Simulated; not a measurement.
Rh3+, configuration [Kr] 4d6. Method: non-relativistic Kohn-Sham, TPSS, spin-polarised, spherical densities, point nucleus; open shells are filled with parallel spins first (spin-orbit coupling, left out, can overturn this in heavy ions); meta-GGA in the generalised Kohn-Sham scheme; relativity is left out, which matters for an element this heavy; computed with a radial shooting solver on a logarithmic mesh with Libxc functionals.

Normalised radial functions P(r) = r R(r), r in bohr:

```
   r/bohr * 4p up, o 4d up (the largest magnitude, 1.06, reaches the edge; | marks zero, & curves that meet)
  0.00189                             &
 0.002461                             &
 0.003205                             &
 0.004207                             &
 0.005477                             &
 0.007132                             &
 0.009287                             o*
  0.01209                             o*
  0.01575                             o *
   0.0205                             o  *
   0.0267                             o   *
  0.03477                             |o    *
  0.04563                             |o      *
  0.05942                             | o      *
  0.07737                             |  o      *
   0.1007                             |    o  *
   0.1312                             |  *    o
   0.1708                         *   |         o
   0.2224                  *          |           o
   0.2896              *              |          o
   0.3771                  *          |     o
    0.495                           o | *
   0.6446                 o           |                *
   0.8394        o                    |                          *
    1.093     o                       |                          *
    1.423        o                    |                  *
    1.853              o              |         *
    2.413                     o       |  *
    3.142                         o   |*
    4.091                            o*
```

4p up: eigenvalue -86.511 eV, 2 radial nodes at r = 0.150, 0.479 bohr, <r> = 1.08 bohr, 90 % of the charge inside 1.58 bohr. 4d up: eigenvalue -41.297 eV, 1 radial node at r = 0.463 bohr, <r> = 1.35 bohr, 90 % of the charge inside 2.08 bohr.

Cost: the run behind this took 0.22 s of wall time on one thread (processor not recorded).
